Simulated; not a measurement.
Consider the ligand exchange at the Si–O bond: `O=CO[SiH3]` + `C=C(O)F` → `C=C(F)O[SiH3]` + `O=CO`.

Computed with an electronic-structure code on PBE0-D4/def2-TZVP structures; ΔE is electronic, products minus reactants. CBS: MP2 limit from def2 TZ/QZ plus the TZ coupled-cluster correction, frozen cores. This one scheme is used for every species. Each species was taken in one conformer, which may not be the lowest.

```json
{"species": "`O=CO[SiH3]`", "SCS-MP2/def2-TZVPP energy (Eh)": "-479.73380"}
{"species": "`C=C(O)F`", "SCS-MP2/def2-TZVPP energy (Eh)": "-252.65514"}
{"species": "`C=C(F)O[SiH3]`", "SCS-MP2/def2-TZVPP energy (Eh)": "-542.92801"}
{"species": "`O=CO`", "SCS-MP2/def2-TZVPP energy (Eh)": "-189.46368"}
```

Problem. Work out ΔE.

Solution. ΔE = (-542.92801) + (-189.46368) − (-479.73380) − (-252.65514) = -0.00275 Eh = -7.2 kJ/mol. CCSD(T)/CBS gives -5.4 kJ/mol.

Largest T1 diagnostic among the species: 0.016.

Wall times of runs on species here: PBE0-D4/def2-TZVP vibrational analysis (3 runs), 51 to 78 s each. They ran on 2 threads of AMD EPYC or Arm Neoverse V2. Shared hosts; development build.
